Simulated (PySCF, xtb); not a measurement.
In(H)(Cl)2(HOMe) (CH5Cl2InO), SMILES CO.[Cl][InH][Cl] (of its parts, which are bonded in the computed structure), neutral, multiplicity 1.

Harmonic wavenumbers (cm⁻¹) from xtb with GFN2-xTB at its own minimum, in rising order: 25, 45, 61, 82, 101, 117, 194, 291, 312, 354, 412, 471, 1024, 1047, 1128, 1275, 1404, 1459, 1464, 1605, 2970, 2973, 3032, 3463.

Q: What does PBE0-D3(BJ)/def2-SVP run with PySCF 2.14.0 give at its own minimum? (The exact figures need the calculation; the answer reports its results.)

A: 63, 86, 104, 109, 152, 190, 294, 349, 356, 434, 471, 649, 1082, 1109, 1179, 1357, 1465, 1473, 1480, 1878, 3066, 3171, 3197, 3727. Paired by order, the mean absolute difference is 89 cm⁻¹ and the zero-point energies are 36.2 and 39.2 kcal/mol.
